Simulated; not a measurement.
A set of 12 reactions (group exchange), with CCSD(T)/CBS values in kJ/mol:

```json
{"reaction": "`C[Se]B[SiH3]` + `[AlH3]` → `C[Se][BH][AlH2]` + SiH₄", "ΔE": "5.8"}
{"reaction": "`[SiH3][SiH]1C=CS1` + `C1O[SiH2][SiH2]1` → `[SiH3][SiH]1CO[SiH2]1` + `C1=CS[SiH2]1`", "ΔE": "-3.0"}
{"reaction": "`C[Se]C(O)F` + `CC` → `CC[Se]C` + `OCF`", "ΔE": "-7.9"}
{"reaction": "`CCCCC` + `CCC` → `CCCCCC` + `CC`", "ΔE": "2.4"}
{"reaction": "`N[SiH](O)F` + `[SbH3]` → `N[SiH](O)[SbH2]` + H–F", "ΔE": "132.4"}
{"reaction": "`B/C=C/O[SiH3]` + `BrI` → `BI` + `[SiH3]O/C=C\\Br`", "ΔE": "-7.9"}
{"reaction": "`NCOCF` + `C#N` → `N#CCOCF` + NH₃", "ΔE": "-17.0"}
{"reaction": "`N[SiH](F)[SiH2]O` + CH₄ → `C[SiH](N)[SiH2]O` + H–F", "ΔE": "153.0"}
{"reaction": "`C[SiH2][Ga]([F])[Cl]` + `[OH][SnH2][F]` → `[CH3][SnH]([OH])[F]` + `[F][Ga]([SiH3])[Cl]`", "ΔE": "-1.0"}
{"reaction": "`C[SiH](S)[AlH][OH]` + `CCl` → `C[SiH](S)CCl` + `[OH][AlH2]`", "ΔE": "-4.5"}
{"reaction": "`C[SiH2][Se]C#N` + `C=C` → `C=C[Se][SiH2]C` + `C#N`", "ΔE": "12.1"}
{"reaction": "`OC(F)(Br)[TeH]` + `CSBCl` → `CSB[TeH]` + `OC(F)(Cl)Br`", "ΔE": "35.5"}
```

Calculated with an electronic-structure code (gas phase, PBE0-D4/def2-TZVP geometries, no zero-point term in ΔE). CCSD(T)/CBS is the MP2 limit (def2-TZVPP, def2-QZVPP) plus CCSD(T) − MP2 in def2-TZVPP, frozen cores. This one scheme is used for every species. Double bonds are as drawn, so ΔE can hold a change between cis and trans. Functionals use def2-TZVPP. Elements past krypton have def2 core potentials. For Br, Ga, I, Sb, Se, Sn, Te outer-core shells are correlated without core-valence functions, which leaves a few kJ/mol of doubt a bond. Scalar relativity is left out up to krypton. One conformer a species, not always the lowest. Close contacts that the SMILES don't draw, and that count in the energies: Al···S 2.63 Å in `C[SiH](S)[AlH][OH]`.

(1) Give the mean, mean absolute and largest difference (level minus CCSD(T)/CBS, kJ/mol) for: r2SCAN-D4, PBE0-D4, ωB97X-V, ωB97M-V, B2PLYP, PBE, PBE0, HF/def2-TZVPP, SCS-MP2/def2-TZVPP, CCSD/def2-TZVPP, CCSD(T)/def2-TZVPP, MP2/def2-QZVPP, MP2/CBS(def2), CCSD/CBS(def2). (Best estimate.)

The largest T1 diagnostic in the set is 0.014, for `[OH][SnH2][F]` (customary mark 0.02).

CCSD(T)/CBS is a level of theory with its own doubt, and the functionals carry their triple-zeta basis error, so these figures describe this set and don't rank the functionals.

Answers

(1) The calculation gave: 
```
             level  mean  mean absolute  largest
         r2SCAN-D4   3.8            4.6     11.4
           PBE0-D4   1.2            4.9     15.3
           ωB97X-V   2.7            3.0     10.1
           ωB97M-V   2.9            3.4     10.7
            B2PLYP   4.0            4.1     14.3
               PBE   3.7            6.1     22.5
              PBE0   2.8            4.7     17.0
     HF/def2-TZVPP   6.8           10.5     39.8
SCS-MP2/def2-TZVPP   0.0            4.0    -14.2
   CCSD/def2-TZVPP   0.6            3.3     14.1
CCSD(T)/def2-TZVPP  -0.2            2.6    -13.7
    MP2/def2-QZVPP  -2.2            2.5    -12.7
     MP2/CBS(def2)  -2.3            2.7     -8.3
    CCSD/CBS(def2)   0.8            1.6      5.1
```

Wall-clock times of runs on species here (2 to 20 atoms): PBE0-D4/def2-TZVPP single point (45 runs), 0.15 to 7 s each on 2 to 4 threads, plus one NVIDIA H100 GPU for 3 of the runs; B97M-V/def2-TZVPP single point (32 runs), 0.45 to 75 s each on 2 to 4 threads, plus one NVIDIA H100 GPU for one of the runs; wB97M-V/def2-TZVPP single point (45 runs), 0.55 to 20 s each on 2 to 4 threads, plus one NVIDIA H100 GPU for 3 of the runs; CCSD(T)/def2-QZVPP single point (14 runs), 0.75 s to 4.8 min each on 2 to 4 threads, plus one NVIDIA H100 GPU for 2 of the runs; PBE0-D4/def2-TZVP relaxation (45 runs), 0.76 s to 2.1 min each on 2 to 4 threads, plus one NVIDIA H100 GPU for 4 of the runs; PBE0-D4/def2-TZVP vibrational analysis (31 runs), 1.2 s to 3.3 min each on 2 to 4 threads, plus one NVIDIA H100 GPU for one of the runs. They ran on various AMD EPYC, Arm Neoverse and Intel Xeon processors (where recorded). Some hosts and some GPUs were shared, so the times are rough. The program was a development build.
